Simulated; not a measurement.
`COC(=O)C(F)(F)F`, relaxed with RKS PBE0-D4/def2-TZVP in the Gaussian-basis code of the program from a PBE-D4/def2-SVP geometry. The force threshold is 0.005 eV/Å; the program also tests the step.

Charge 0, multiplicity 1.

Start:

```xyz
11

C     0.437    1.294    1.310
O    -0.023    0.049    0.756
C     0.028   -0.035   -0.581
O     0.419    0.819   -1.343
C    -0.506   -1.421   -1.029
F    -1.794   -1.571   -0.655
F    -0.429   -1.533   -2.360
F     0.217   -2.412   -0.468
H     0.316    1.203    2.403
H    -0.165    2.139    0.920
H     1.500    1.467    1.048
```

Problem. By how much does the energy fall, and how many steps does the optimiser take? (Best estimate.)

Solution. The program gave: 1.47 kcal/mol, in 10 steps, 1 of them rejected.

Problem. Which bonds change most? (Best estimate.)

Solution. The calculation gave: O2–C3 from 1.340 to 1.320 Å; C1–H11 from 1.108 to 1.090 Å; C1–H10 from 1.108 to 1.090 Å; C1–H9 from 1.104 to 1.086 Å.

Problem. Give the relaxed structure. (An estimate is asked.)

Solution. The program gave:
```xyz
11

C     0.432    1.291    1.299
O    -0.032    0.057    0.747
C     0.032   -0.032   -0.569
O     0.431    0.798   -1.327
C    -0.502   -1.409   -1.022
F    -1.771   -1.563   -0.644
F    -0.437   -1.517   -2.337
F     0.217   -2.391   -0.478
H     0.315    1.194    2.375
H    -0.164    2.121    0.919
H     1.479    1.450    1.037
```

Wall-clock times of runs on this molecule (11 atoms): PBE0-D4/def2-SVP single point, 1.9 s on 2 threads; PBE0-D4/def2-TZVP relaxation, 14 s on one NVIDIA H100 GPU, with 2 threads; PBE0-D4/def2-TZVP vibrational analysis, 95 s on one NVIDIA H100 GPU, with 2 threads. The processor was AMD EPYC 7R13. The hosts and some GPUs were shared, so the times are rough. The program was a development build.
